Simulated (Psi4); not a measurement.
C₄H₁₀As (SMILES CC(C)(C)[AsH]), doublet, at a GFN2-xTB geometry; B3LYP/6-31G** (Psi4).

The Psi4 input:
```
memory 2 GB

molecule {
0 2
  C    -0.65911619    1.09436403    1.46604525
  C    -0.60916152   -0.09829402    0.51516380
  C    -0.38792113   -1.37923427    1.31475682
  C    -1.92537686   -0.19577019   -0.25048770
  As    0.88882619    0.14725814   -0.81441919
  H    -1.47490778    0.98134445    2.18134341
  H    -0.81725212    2.02143534    0.91361389
  H     0.27335126    1.18144945    2.02371469
  H    -0.34948175   -2.24514678    0.65266427
  H    -1.19935885   -1.53196591    2.02762614
  H     0.54863950   -1.32948309    1.87014285
  H    -1.90795456   -1.04277883   -0.93747161
  H    -2.10028033    0.71144447   -0.83018107
  H    -2.76390177   -0.32954047    0.43357062
  H     1.94933619    0.19732951    0.26794118
}

set basis 6-31g**
set reference uks
set damping_percentage 50

energy('b3lyp')
print_variables()
```

Q: What does Psi4 print? Leave out banner, timings and long lists.

A: 
```
   => Loading Basis Set <=

    Name: 6-31G**
    Role: ORBITAL
    Keyword: BASIS

         ---------------------------------------------------------
                                   SCF
               by Justin Turney, Rob Parrish, Andy Simmonett
                          and Daniel G. A. Smith
                              UKS Reference
         ---------------------------------------------------------

  ==> Geometry <==

    Molecular point group: c1
    Full point group: C1

    Geometry (in Angstrom), charge = 0, multiplicity = 2:

       Center              X                  Y                   Z               Mass
    ------------   -----------------  -----------------  -----------------  -----------------
         C           -0.777238090334     1.074147129752     1.584854136526    12.000000000000
         C           -0.727283420334    -0.118510920248     0.633972686526    12.000000000000
         C           -0.506043030334    -1.399451170248     1.433565706526    12.000000000000
         C           -2.043498760334    -0.215987090248    -0.131678813474    12.000000000000
         AS           0.770704289666     0.127041239752    -0.695610303474    74.921594570000
         H           -1.593029680334     0.961127549752     2.300152296526     1.007825032230
         H           -0.935374020334     2.001218439752     1.032422776526     1.007825032230
         H            0.155229359666     1.161232549752     2.142523576526     1.007825032230
         H           -0.467603650334    -2.265363680248     0.771473156526     1.007825032230
         H           -1.317480750334    -1.552182810248     2.146435026526     1.007825032230
         H            0.430517599666    -1.349699990248     1.988951736526     1.007825032230
         H           -2.026076460334    -1.062995730248    -0.818662723474     1.007825032230
         H           -2.218402230334     0.691227569752    -0.711372183474     1.007825032230
         H           -2.882023670334    -0.349757370248     0.552379506526     1.007825032230
         H            1.831214289666     0.177112609752     0.386750066526     1.007825032230

  Running in c1 symmetry.

  Rotational constants: A =      0.15111  B =      0.06594  C =      0.06536 [cm^-1]
  Rotational constants: A =   4530.17429  B =   1976.83705  C =   1959.43410 [MHz]
  Nuclear repulsion =  350.952625842342741

  Charge       = 0
  Multiplicity = 2
  Electrons    = 67
  Nalpha       = 34
  Nbeta        = 33

  ==> Algorithm <==

  SCF Algorithm Type is DF.
  DIIS enabled.
  MOM disabled.
  Fractional occupation disabled.
  Guess Type is SAD.
  Energy threshold   = 1.00e-06
  Density threshold  = 1.00e-06
  Integral threshold = 1.00e-12

  ==> Primary Basis <==

  Basis Set: 6-31G**
    Blend: 6-31G**
    Number of shells: 66
    Number of basis functions: 145
    Number of Cartesian functions: 145
    Spherical Harmonics?: false
    Max angular momentum: 2

  ==> DFT Potential <==

   => LibXC <=

    Version 7.1.2
    S. Lehtola, C. Steigemann, M. J. T. Oliveira, and M. A. L. Marques,  SoftwareX 7, 1–5 (2018) (10.1016/j.softx.2017.11.002)

   => Composite Functional: B3LYP <=

    B3LYP Hyb-GGA Exchange-Correlation Functional

    P. J. Stephens, F. J. Devlin, C. F. Chabalowski, and M. J. Frisch,  J. Phys. Chem. 98, 11623 (1994) (10.1021/j100096a001)

    Deriv               =              1
    GGA                 =           TRUE
    Meta                =          FALSE

    Exchange Hybrid     =           TRUE
    MP2 Hybrid          =          FALSE

   => Exchange Functionals <=

    0.0800   Slater exchange
    0.7200         Becke 88

   => Exact (HF) Exchange <=

    0.2000               HF

   => Correlation Functionals <=

    0.1900   Vosko, Wilk & Nusair (VWN5_RPA)
    0.8100   Lee, Yang & Parr

   => LibXC Density Thresholds  <==

    XC_HYB_GGA_XC_B3LYP:  1.00E-15

   => Molecular Quadrature <=

    Radial Scheme          =       TREUTLER
    Pruning Scheme         =           NONE
[...]
   @DF-UKS iter  30: -2393.95186269130318   -1.25893e-03   4.93150e-07 DIIS/DAMP=50%
   @DF-UKS iter  31: -2393.95063880922089    1.22388e-03   6.83858e-07 DIIS/DAMP=50%
   @DF-UKS iter  32: -2393.95028433242305    3.54477e-04   6.53814e-07 DIIS/DAMP=50%
   @DF-UKS iter  33: -2393.95022953717626    5.47952e-05   5.57827e-07 DIIS/DAMP=50%
   @DF-UKS iter  34: -2393.95026068187553   -3.11447e-05   4.17554e-07 DIIS/DAMP=50%
   @DF-UKS iter  35: -2393.95039169260099   -1.31011e-04   8.43655e-08 DIIS/DAMP=50%
   @DF-UKS iter  36: -2393.95015182836596    2.39864e-04   1.50421e-07 DIIS/DAMP=50%
   @DF-UKS iter  37: -2393.95015402515082   -2.19678e-06   1.21700e-07 DIIS/DAMP=50%
   @DF-UKS iter  38: -2393.95014201212007    1.20130e-05   1.09959e-07 DIIS/DAMP=50%
   @DF-UKS iter  39: -2393.95016098618271   -1.89741e-05   3.92144e-08 DIIS/DAMP=50%
   @DF-UKS iter  40: -2393.95014621295604    1.47732e-05   6.00419e-08 DIIS/DAMP=50%
   @DF-UKS iter  41: -2393.95014185722766    4.35573e-06   5.32518e-08 DIIS/DAMP=50%
   @DF-UKS iter  42: -2393.95014985038870   -7.99316e-06   4.23341e-08 DIIS/DAMP=50%
   @DF-UKS iter  43: -2393.95014815158220    1.69881e-06   3.11419e-08 DIIS/DAMP=50%
   @DF-UKS iter  44: -2393.95014912838360   -9.76801e-07   2.09442e-08 DIIS/DAMP=50%
  Energy and wave function converged.

  ==> Post-Iterations <==

   Electrons on quadrature grid:
      Nalpha   =   33.9999508065 ; deviation = -4.919e-05
      Nbeta    =   32.9999617521 ; deviation = -3.825e-05
      Ntotal   =   66.9999125586 ; deviation = -8.744e-05

   @Spin Contamination Metric:   2.889638873E-03
   @S^2 Expected:                7.500000000E-01
   @S^2 Observed:                7.528896389E-01
   @S   Expected:                5.000000000E-01
   @S   Observed:                5.000000000E-01

    Orbital Energies [Eh]
    ---------------------

    Alpha Occupied:

[...]
      34A     -0.214304

    Alpha Virtual:

[...]
    Beta Occupied:

[...]
    Beta Virtual:

[...]
     145A     89.183398

    Final Occupation by Irrep:
              A
    DOCC [    33 ]
    SOCC [     1 ]
    NA   [    34 ]
    NB   [    33 ]

  @DF-UKS Final Energy: -2393.95014912838360

   => Energetics <=

    Nuclear Repulsion Energy =            350.9526258423427407
    One-Electron Energy =               -4023.5805370102016241
    Two-Electron Energy =                1366.0737073155380585
    DFT Exchange-Correlation Energy =     -87.3959452760633155
    Empirical Dispersion Energy =           0.0000000000000000
    VV10 Nonlocal Energy =                  0.0000000000000000
    Total Energy =                      -2393.9501491283840551

  UHF NO Occupations:
  HONO-2 :   32  A 1.9996815
  HONO-1 :   33  A 1.9990287
  HONO-0 :   34  A 1.0000000
  LUNO+0 :   35  A 0.0009713
  LUNO+1 :   36  A 0.0003185
  LUNO+2 :   37  A 0.0001096
  LUNO+3 :   38  A 0.0000253

Computation Completed

Properties will be evaluated at   0.000000,   0.000000,   0.000000 [a0]

Properties computed using the SCF density matrix

 Multipole Moments:

 ------------------------------------------------------------------------------------
     Multipole            Electronic (a.u.)      Nuclear  (a.u.)        Total (a.u.)
 ------------------------------------------------------------------------------------

 L = 1.  Multiply by 2.5417464519 to convert [e a0] to [Debye]
 Dipole X            :         14.6719536          -14.9556090           -0.2836554
 Dipole Y            :          2.5026510           -2.5596950           -0.0570440
 Dipole Z            :        -14.6183783           15.0425894            0.4242111
 Magnitude           :                                                    0.5134875

 ------------------------------------------------------------------------------------

  Variable Map:
  ----------------------------------------------------------------------------
[...]
  Array Variable Map:
  ----------------------------------------------------------------------------
[...]
[...]
```
